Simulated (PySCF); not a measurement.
A mixed set of molecules. The calculation used PySCF 2.14.0, density-fitted response routines, TDDFT B3LYP/def2-SVPD, vertical, gas phase, core orbitals frozen in the response. Geometries: GFN2-xTB; one conformer of each isolated species. Triplets are in the Tamm–Dancoff approximation.

Task: Rank by computed HOMO–LUMO gap, highest first.
A. `C=CC[Si@@H](F)[SiH2]P`
B. `FC/C=C1\COCO1`
C. `C#CCC(F)(F)F`
D. `[SiH3]O[Si@@H]1CC[SiH2]N1`

Result: C (8.29 eV), D (6.93 eV), B (6.39 eV), A (5.98 eV).

```json
{"SMILES": "C#CCC(F)(F)F", "gap (eV)": "8.29", "S1 (eV)": "6.64", "HOMO (eV)": "-8.20", "first f ≥ 0.01 (nm)": "163", "T1 (eV)": "5.51", "f (S1)": "0.000", "S1 mainly": "H→L (68%)"}
{"SMILES": "[SiH3]O[Si@@H]1CC[SiH2]N1", "gap (eV)": "6.93", "S1 (eV)": "6.05", "HOMO (eV)": "-7.06", "first f ≥ 0.01 (nm)": "205", "T1 (eV)": "5.84", "f (S1)": "0.016", "S1 mainly": "H→L (89%)"}
{"SMILES": "FC/C=C1\\COCO1", "gap (eV)": "6.39", "S1 (eV)": "5.95", "HOMO (eV)": "-6.56", "first f ≥ 0.01 (nm)": "208", "T1 (eV)": "4.05", "f (S1)": "0.080", "S1 mainly": "H→L+1 (52%)"}
{"SMILES": "C=CC[Si@@H](F)[SiH2]P", "gap (eV)": "5.98", "S1 (eV)": "5.18", "HOMO (eV)": "-7.08", "first f ≥ 0.01 (nm)": "239", "T1 (eV)": "4.22", "f (S1)": "0.014", "S1 mainly": "H→L (96%)"}
```

H and L stand for HOMO and LUMO.

- `C#CCC(F)(F)F`: Löwdin shares by element: HOMO carbon 91% or more, hydrogen 4% or more; LUMO carbon 60% or more, hydrogen 9% or more (atoms not listed hold the other 31%).
- `[SiH3]O[Si@@H]1CC[SiH2]N1`: Löwdin shares by element: HOMO nitrogen 47%, silicon 20% or more, hydrogen 6% or more (atoms not listed hold the other 27%); LUMO silicon 47%, hydrogen 8% or more (atoms not listed hold the other 45%).
- `FC/C=C1\COCO1`: Löwdin shares by element: HOMO carbon 61% or more, oxygen 22% or more (atoms not listed hold the other 17%); LUMO carbon 60% or more, oxygen 9% or more (atoms not listed hold the other 31%).
- `C=CC[Si@@H](F)[SiH2]P`: Löwdin shares by element: HOMO carbon 73%, silicon 7% or more (atoms not listed hold the other 20%); LUMO silicon 45%, phosphorus 9%, hydrogen 7% or more (atoms not listed hold the other 39%).

Timing: 4 timed runs behind this (TDDFT B3LYP/def2-SVPD; inputs of 10 to 18 atoms) took 9.1 s to 1.9 min of wall time each, on one thread of Arm Neoverse V2 or Intel Xeon at 2.5 GHz (where recorded). Some hosts were shared with other jobs.
